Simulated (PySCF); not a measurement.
Isomers of C2H7BBrN, mass 134.985 u with the commonest isotopes. Computed with PBE0-D3(BJ)/def2-SVP geometry optimisation, gas phase in PySCF 2.14.0. One conformer each, none proved a minimum here; rigid rotors.

Problem. Order these by dipole moment, smallest first.
A. `CN(C)BBr`
B. `[CH2:1]=[CH:2][B@@H-:3]([NH3+:4])[Br:5]` with C1–C2–B3–N4 117°
C. `[CH3:1][CH2:2][B:3]([NH2:4])[Br:5]` with C1–C2–B3–N4 0°

Solution. C (2.82 D), A (3.03 D), B (6.19 D).

Problem. Order these by rotational constant A, smallest first.
A. `[CH2:1]=[CH:2][B@@H-:3]([NH3+:4])[Br:5]` with C1–C2–B3–N4 117°
B. `[CH3:1][CH2:2][B:3]([NH2:4])[Br:5]` with C1–C2–B3–N4 0°
C. `CN(C)BBr`

Solution. A (4926 MHz), B (7128 MHz), C (8913 MHz).

Problem. Order these by rotational constant B, smallest first.
A. `CN(C)BBr`
B. `[CH3:1][CH2:2][B:3]([NH2:4])[Br:5]` with C1–C2–B3–N4 0°
C. `[CH2:1]=[CH:2][B@@H-:3]([NH3+:4])[Br:5]` with C1–C2–B3–N4 117°

Solution. A (1421 MHz), B (1458 MHz), C (1665 MHz).

| SMILES | point group | Ia (u·Å²) | Ib (u·Å²) | Ic (u·Å²) | κ | μa (D) | μb (D) | μc (D) |
| --- | --- | --- | --- | --- | --- | --- | --- | --- |
| CN(C)BBr | Cs | 56.70 | 355.71 | 406.01 | -0.95 | 2.95 | 0.67 | 0.00 |
| CCB(N)Br | Cs | 70.90 | 346.69 | 411.36 | -0.92 | 2.22 | 1.75 | 0.01 |
| C=C[B@@H-]([NH3+])Br | C1 | 102.59 | 303.55 | 381.65 | -0.81 | 2.08 | 5.71 | 1.20 |

Cost: 3 timed runs behind this (PBE0-D3(BJ)/def2-SVP geometry optimisation; inputs of 12 atoms) took 18 to 62 s of wall time each, on one thread of various Arm Neoverse and Intel Xeon processors. The hosts were shared with other jobs, which can slow a run.
